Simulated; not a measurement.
Values are calculated unless marked as measured or tabulated.
Cf II, 97 electrons, occupied as [Rn] 5f10 7s1.

Code: a radial shooting solver on a logarithmic mesh with Libxc functionals. Model: scalar-relativistic Kohn-Sham, PBE, spin-polarised, spherical densities, finite nucleus; open shells are filled with parallel spins first (spin-orbit coupling, left out, can overturn this in heavy ions); Fermi nuclear charge, rms radius 5.84 fm (estimated from 0.836 A^(1/3) + 0.57 fm).

Energy parts (eV):
part                       energy
total                  -895603.01
kinetic                1082578.38
electron-nucleus      -2293601.43
Hartree                 329837.09
exchange-correlation    -14417.05

Orbitals (lengths in bohr, moments of r in powers of bohr; <r^-3> diverges for s and p1/2; r(max) is where P^2 peaks):
| orbital | occ. | eigenvalue (eV) | <r^4> | <r> | <r^-3> | r(max) |
|---|---|---|---|---|---|---|
| 1s up | 1 | -135492.5 | 1.389e-07 | 0.01240 | - | 0.007212 |
| 1s down | 1 | -135492.5 | 1.389e-07 | 0.01240 | - | 0.007212 |
| 2s up | 1 | -25973.93 | 0.00001841 | 0.05199 | - | 0.04370 |
| 2s down | 1 | -25973.91 | 0.00001840 | 0.05199 | - | 0.04370 |
| 2p up | 3 | -21074.22 | 0.00001794 | 0.04935 | 62450 | 0.03806 |
| 2p down | 3 | -21074.20 | 0.00001794 | 0.04935 | 62450 | 0.03806 |
| 3s up | 1 | -6693.655 | 0.0006471 | 0.1343 | - | 0.1242 |
| 3s down | 1 | -6693.148 | 0.0006470 | 0.1343 | - | 0.1242 |
| 3p up | 3 | -5353.038 | 0.0008122 | 0.1400 | 15530 | 0.1286 |
| 3p down | 3 | -5352.500 | 0.0008121 | 0.1400 | 15530 | 0.1286 |
| 3d up | 5 | -4299.018 | 0.0006331 | 0.1278 | 1622 | 0.1055 |
| 3d down | 5 | -4298.594 | 0.0006330 | 0.1278 | 1623 | 0.1055 |
| 4s up | 1 | -1770.949 | 0.01265 | 0.2889 | - | 0.2757 |
| 4s down | 1 | -1770.624 | 0.01265 | 0.2890 | - | 0.2758 |
| 4p up | 3 | -1334.011 | 0.01816 | 0.3140 | 4223 | 0.2978 |
| 4p down | 3 | -1333.743 | 0.01816 | 0.3140 | 4222 | 0.2978 |
| 4d up | 5 | -932.7249 | 0.02241 | 0.3247 | 407.2 | 0.3003 |
| 4d down | 5 | -932.4237 | 0.02239 | 0.3246 | 407.1 | 0.3003 |
| 4f up | 7 | -521.8208 | 0.02337 | 0.3156 | 93.37 | 0.2577 |
| 4f down | 7 | -521.3367 | 0.02333 | 0.3156 | 93.36 | 0.2577 |
| 5s up | 1 | -408.4767 | 0.2111 | 0.5899 | - | 0.5638 |
| 5s down | 1 | -406.9340 | 0.2099 | 0.5891 | - | 0.5634 |
| 5p up | 3 | -269.6057 | 0.3556 | 0.6676 | 1067 | 0.6300 |
| 5p down | 3 | -267.6189 | 0.3535 | 0.6665 | 1073 | 0.6292 |
| 5d up | 5 | -134.0176 | 0.6955 | 0.7738 | 85.81 | 0.7043 |
| 5d down | 5 | -131.6712 | 0.6932 | 0.7726 | 86.34 | 0.7030 |
| 6s up | 1 | -63.6311 | 5.174 | 1.300 | - | 1.186 |
| 6s down | 1 | -61.4714 | 5.296 | 1.307 | - | 1.189 |
| 6p up | 3 | -31.4798 | 14.43 | 1.649 | 159.5 | 1.441 |
| 6p down | 3 | -29.8335 | 14.95 | 1.663 | 154.9 | 1.450 |
| 5f up | 7 | -11.6496 | 7.303 | 1.183 | 9.687 | 0.8714 |
| 7s up | 1 | -9.7354 | 299.8 | 3.547 | - | 3.090 |
| 5f down | 3 | -9.3497 | 8.561 | 1.208 | 9.507 | 0.8706 |
| 7s down | 0 | -8.6691 | 303.1 | 3.559 | - | 3.123 |

The highest occupied level is 5f down at -9.350 eV. The electron density at the nucleus is 1.149e+07 e/bohr^3 (large components only). The density falls to 0.001 e/bohr^3 at r = 4.40 bohr.

The run behind this took 2.3 s of wall time on one thread (processor not recorded).
